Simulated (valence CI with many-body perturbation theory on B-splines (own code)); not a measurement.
# E1 transitions of Rn73+

Computed by valence CI with perturbative core correlation (CI+MBPT): three valence electrons over a frozen Dirac-Fock core [Ne], a basis of 11 s, 11 p, 10 d, 8 f, 5 g, 2 h functions for each j, with the one-electron correlation potential Σ1 (screened to all orders), the two-electron term Σ2, the three-electron term Σ3, Breit, model QED; selected single and double excitations, second order for the rest, scaled by the run's own slope (own B-spline code, finite nucleus).

No measured spectrum was set against this ion. As an estimate, large intervals hold to a few tenths of a per cent, small ones and those within an open d or f shell to about a per cent.

Lines 101 to 150 of 580 in falling wavelength, among levels below 351.02 Ry, chosen from the strongest by gf and those to the six lowest levels. Wavelengths and rates use the calculated energies. Electric multipoles are in the length gauge, E1 and E2 with the static RPA response of the core. Weak lines are less certain than strong ones. Lines between different terms over intervals too small for the method are left out, as are lines whose strength nearly cancels. The highest levels of a list are the least certain.

Levels are named by their leading jj configuration (3d3/2^4 stands for four electrons in 3d with j = 3/2), which in mixed levels can hold well under half, so a name can repeat and another be missing. Letters in brackets count levels of one name in rising energy.

| λ vac (Å) | Upper | Lower | A (s⁻¹) | log gf | Branch % |
| --- | --- | --- | --- | --- | --- |
| 29.23 | (3p3/2 3d5/2^2) J=5/2 [a] | (3p3/2^2 3d5/2) J=7/2 | 2.28e+11 | -0.76 | 2.9 |
| 29.22 | (3s 3d5/2^2) J=9/2 | (3s 3p3/2 3d5/2) J=7/2 [a] | 5.84e+11 | -0.13 | 45.5 |
| 29.14 | (3p1/2 3d3/2 3d5/2) J=5/2 [a] | (3p1/2 3p3/2 3d3/2) J=3/2 [a] | 2.76e+11 | -0.68 | 29.2 |
| 29.14 | (3s 3d5/2^2) J=3/2 | (3s 3p3/2 3d5/2) J=1/2 | 3.16e+11 | -0.79 | 16.8 |
| 29.13 | (3d3/2^2 3d5/2) J=5/2 [a] | (3p3/2 3d3/2^2) J=3/2 [a] | 3.18e+11 | -0.62 | 2.5 |
| 29.08 | (3d3/2^2 3d5/2) J=9/2 | (3p3/2 3d3/2^2) J=7/2 | 5.59e+11 | -0.15 | 4.8 |
| 29.08 | (3p3/2 3d5/2^2) J=7/2 [a] | (3p3/2^2 3d5/2) J=9/2 | 1.42e+11 | -0.84 | 1.9 |
| 29.07 | (3p3/2 3d5/2^2) J=7/2 [a] | (3p3/2^2 3d5/2) J=7/2 | 1.73e+11 | -0.76 | 2.3 |
| 29.04 | (3s 3p1/2 3d5/2) J=5/2 [b] | (3s 3p1/2 3p3/2) J=3/2 [b] | 3.37e+11 | -0.59 | 62.9 |
| 28.97 | (3s 3d5/2^2) J=7/2 | (3s 3p3/2 3d5/2) J=7/2 [b] | 3.02e+11 | -0.52 | 18.4 |
| 28.97 | (3s 3p3/2 3d5/2) J=1/2 | (3s 3p3/2^2) J=1/2 | 6.80e+11 | -0.77 | 48.3 |
| 28.96 | (3d5/2^3) J=5/2 | (3p3/2 3d5/2^2) J=7/2 [b] | 2.73e+11 | -0.69 | 14.0 |
| 28.94 | (3p3/2 3d3/2 3d5/2) J=5/2 [d] | (3p3/2^2 3d3/2) J=3/2 [b] | 6.06e+11 | -0.34 | 4.3 |
| 28.94 | (3d3/2^2 3d5/2) J=7/2 | (3p3/2 3d3/2^2) J=7/2 | 1.38e+11 | -0.86 | 1.1 |
| 28.93 | (3d3/2 3d5/2^2) J=7/2 [b] | (3p3/2 3d3/2 3d5/2) J=5/2 [c] | 1.58e+11 | -0.80 | 2.4 |
| 28.88 | (3d3/2^2 3d5/2) J=7/2 | (3p3/2 3d3/2^2) J=5/2 | 4.40e+11 | -0.36 | 3.6 |
| 28.84 | (3p1/2 3d3/2 3d5/2) J=9/2 | (3p1/2 3p3/2 3d3/2) J=7/2 | 4.41e+11 | -0.26 | 81.0 |
| 28.84 | (3p1/2 3p3/2 3d5/2) J=5/2 [a] | (3p1/2 3p3/2^2) J=5/2 | 2.78e+11 | -0.68 | 6.1 |
| 28.83 | (3p1/2 3d3/2 3d5/2) J=3/2 [a] | (3p1/2 3p3/2 3d3/2) J=1/2 [a] | 1.80e+11 | -1.05 | 22.7 |
| 28.82 | (3p3/2 3d5/2^2) J=9/2 | (3p3/2^2 3d5/2) J=9/2 | 5.89e+11 | -0.13 | 7.4 |
| 28.82 | (3s 3p3/2 3d5/2) J=5/2 [a] | (3s 3p3/2^2) J=5/2 | 4.42e+11 | -0.48 | 20.5 |
| 28.82 | (3p3/2 3d5/2^2) J=9/2 | (3p3/2^2 3d5/2) J=7/2 | 3.82e+11 | -0.32 | 4.8 |
| 28.82 | (3d3/2 3d5/2^2) J=5/2 [b] | (3p3/2 3d3/2 3d5/2) J=5/2 [c] | 2.34e+11 | -0.76 | 3.4 |
| 28.80 | (3d5/2^3) J=9/2 | (3p3/2 3d5/2^2) J=9/2 | 6.89e+11 | -0.07 | 43.9 |
| 28.80 | (3p1/2 3p3/2 3d5/2) J=1/2 | (3p1/2 3p3/2^2) J=1/2 | 4.80e+11 | -0.92 | 15.8 |
| 28.75 | (3s 3d3/2 3d5/2) J=3/2 [b] | (3s 3p3/2 3d3/2) J=3/2 [b] | 3.01e+11 | -0.83 | 2.5 |
| 28.75 | (3p3/2 3d3/2 3d5/2) J=7/2 [c] | (3p3/2^2 3d3/2) J=5/2 | 8.62e+11 | -0.07 | 6.3 |
| 28.74 | (3s 3p1/2 3d5/2) J=3/2 | (3s 3p1/2 3p3/2) J=3/2 [b] | 1.21e+11 | -1.22 | 9.7 |
| 28.74 | (3d3/2^2 3d5/2) J=5/2 [b] | (3p3/2 3d3/2^2) J=3/2 [b] | 5.62e+11 | -0.38 | 4.4 |
| 28.73 | (3d3/2^2 3d5/2) J=1/2 | (3p3/2 3d3/2^2) J=1/2 | 4.58e+11 | -0.95 | 3.5 |
| 28.73 | (3p1/2^2 3d5/2) J=5/2 | (3p1/2^2 3p3/2) J=3/2 | 2.44e+11 | -0.74 | 39.1 |
| 28.72 | (3p1/2 3d3/2 3d5/2) J=7/2 [a] | (3p1/2 3p3/2 3d3/2) J=5/2 [a] | 3.39e+11 | -0.47 | 57.8 |
| 28.72 | (3d3/2 3d5/2^2) J=3/2 [b] | (3p3/2 3d3/2 3d5/2) J=1/2 [b] | 3.62e+11 | -0.75 | 5.1 |
| 28.69 | (3p3/2^2 3d5/2) J=3/2 | (3p3/2^3) J=3/2 | 8.35e+11 | -0.39 | 5.2 |
| 28.69 | (3d5/2^3) J=3/2 | (3p3/2 3d5/2^2) J=1/2 | 4.36e+11 | -0.67 | 23.4 |
| 28.67 | (3s 3d3/2 3d5/2) J=7/2 [a] | (3s 3p3/2 3d3/2) J=5/2 [a] | 5.53e+11 | -0.26 | 5.7 |
| 28.67 | (3d3/2 3d5/2^2) J=5/2 [b] | (3p3/2 3d3/2 3d5/2) J=7/2 [c] | 2.10e+11 | -0.81 | 3.1 |
| 28.65 | (3p1/2 3d3/2 3d5/2) J=5/2 [b] | (3p1/2 3p3/2 3d3/2) J=3/2 [b] | 2.89e+11 | -0.67 | 3.4 |
| 28.64 | (3p3/2 3d5/2^2) J=1/2 | (3p3/2^2 3d5/2) J=1/2 | 1.11e+12 | -0.56 | 12.8 |
| 28.62 | (3p3/2 3d5/2^2) J=3/2 [a] | (3p3/2^2 3d5/2) J=5/2 [a] | 6.14e+11 | -0.52 | 7.5 |
| 28.62 | (3p3/2 3d5/2^2) J=5/2 [b] | (3p3/2^2 3d5/2) J=5/2 [a] | 5.70e+11 | -0.38 | 6.4 |
| 28.60 | (3p3/2 3d3/2 3d5/2) J=5/2 [c] | (3p3/2^2 3d3/2) J=5/2 | 4.44e+11 | -0.49 | 3.1 |
| 28.59 | (3p1/2 3d3/2 3d5/2) J=3/2 [a] | (3p1/2 3p3/2 3d3/2) J=3/2 [a] | 3.30e+11 | -0.79 | 41.5 |
| 28.58 | (3p1/2 3d3/2 3d5/2) J=1/2 | (3p1/2 3p3/2 3d3/2) J=1/2 [a] | 4.93e+11 | -0.92 | 67.6 |
| 28.57 | (3d3/2^2 3d5/2) J=3/2 | (3p3/2 3d3/2^2) J=3/2 [a] | 3.24e+11 | -0.80 | 2.5 |
| 28.56 | (3s 3d5/2^2) J=1/2 | (3s 3p3/2 3d5/2) J=3/2 [b] | 7.88e+11 | -0.71 | 42.3 |
| 28.56 | (3p3/2 3d3/2 3d5/2) J=1/2 [b] | (3p3/2^2 3d3/2) J=3/2 [b] | 7.07e+11 | -0.76 | 4.9 |
| 28.51 | (3p3/2 3d5/2^2) J=3/2 [b] | (3p3/2^2 3d5/2) J=5/2 [b] | 5.18e+11 | -0.60 | 5.6 |
| 28.46 | (3p1/2 3d3/2 3d5/2) J=5/2 [a] | (3p1/2 3p3/2 3d3/2) J=5/2 [a] | 2.15e+11 | -0.81 | 22.7 |
| 28.46 | (3p3/2 3d3/2 3d5/2) J=9/2 [b] | (3p3/2^2 3d3/2) J=7/2 | 1.03e+12 | 0.10 | 7.9 |

Cost: a run of the calculation behind this took 37 s of wall time on one thread of AMD EPYC 9B45 (Zen 5). The host was shared with other jobs.
